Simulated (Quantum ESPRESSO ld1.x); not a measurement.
The numbers below are computed, except where a source is named.
Question: These are the eigenvalues of the occupied orbitals of an atom or ion with whole-number occupations (eV). Level of theory: Dirac Kohn-Sham, PW91, spin-unpolarised, spherical densities, point nucleus (ld1.x of Quantum ESPRESSO 7.5).

| orbital | eigenvalue |
|---|---|
| 1s1/2 | -134146.948 |
| 2s1/2 | -27281.417 |
| 2p1/2 | -26413.390 |
| 2p3/2 | -21407.952 |
| 3s1/2 | -8544.212 |
| 3p1/2 | -8156.070 |
| 3p3/2 | -6972.315 |
| 3d3/2 | -6381.785 |
| 3d5/2 | -6148.968 |
| 4s1/2 | -3605.812 |
| 4p1/2 | -3429.992 |
| 4p3/2 | -3070.288 |
| 4d3/2 | -2801.438 |
| 4d5/2 | -2732.236 |
| 4f5/2 | -2400.706 |
| 4f7/2 | -2379.684 |

Which element is it, and in what charge state? The configuration may be excited. Open shells, if any, are shared by 2j + 1.

Answer: Z = 97, berkelium, charge +47: Bk47+ in [Kr] 4d10 4f4. The list shows which subshells hold electrons but not how many an open one holds; the 1s level, -4929.8 hartree, gives Z - s = 99.3 by -(Z - s)^2/2, which with screening and relativity narrows Z to a few neighbours, and the depths of the outer levels then fix element, charge and occupations together.

The run behind this took 1.5 s (wall time) on one thread (processor not recorded).
